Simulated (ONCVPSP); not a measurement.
How hard is this Np (Z = 93) ONCV potential?

neptunium, optimised norm-conserving Vanderbilt (ONCV), made with ONCVPSP 4.0.1 (LDA (Perdew-Wang 92), scalar-relativistic). Core [Xe] 4f14 5d10 6s2, reference 5f4 6p6 6d1 7s1 7p1. Waves: 7s: rc 3.55 bohr, ncon 5, nbas 8, qcut 1.4 1/bohr, 2 projectors, debl 0.6 Ha; 6p+7p: rc 3.00 bohr, ncon 4, nbas 8, qcut 4.6 1/bohr, 2 projectors; 6d: rc 4.00 bohr, ncon 4, nbas 8, qcut 4.1 1/bohr, 2 projectors, debl 3.2 Ha; 5f: rc 1.30 bohr, ncon 3, nbas 6, qcut 9.7 1/bohr, 2 projectors, debl 3.6 Ha. Local part: polynomial inside 0.80 bohr (lpopt 5, dvloc0 0 Ha). Core correction: none.

Task: For each optimised wave give the share of its norm inside rc, the residual kinetic energy above qcut (Ha) and the cutoffs (Ha) for errors of 10, 1, 0.1 and 0.01 mHa per electron.

Result:

| wave | norm inside rc | residual KE | 10 mHa | 1 mHa | 0.1 mHa | 0.01 mHa |
| --- | --- | --- | --- | --- | --- | --- |
| 7s | 0.452 | 1.6e-02 | 1.2 | 6.7 | 10.8 | 12.8 |
| s projector 2 | 0.286 | 1.2e-01 | 2.9 | 9.1 | 16.3 | 18.9 |
| 6p | 0.962 | 3.6e-08 | 4.0 | 5.2 | 6.4 | 7.2 |
| 7p | 0.056 | 3.5e-07 | 2.6 | 4.0 | 5.1 | 6.1 |
| 6d | 0.799 | 1.9e-08 | 3.4 | 4.7 | 5.8 | 6.6 |
| d projector 2 | 0.195 | 8.2e-05 | 5.5 | 6.7 | 8.8 | 16.4 |
| 5f | 0.532 | 5.4e-04 | 38.1 | 45.2 | 92.3 | not reached |
| f projector 2 | 0.077 | 1.3e-03 | 39.8 | 48.4 | 96.4 | 121.9 |

The occupied waves need 45 Ha and 92 Ha for 1 and 0.1 mHa. Note: ghosts flagged at negative energy: s at -679.0 eV, s at -216.1 eV, p at -362.2 eV, d at -91.7 eV; GHOST(+) flagged for s at 22.2 eV. A true bound ghost makes a file unfit for plane-wave use.

The ONCVPSP run behind this needed 5.4 s on one thread (processor not recorded).
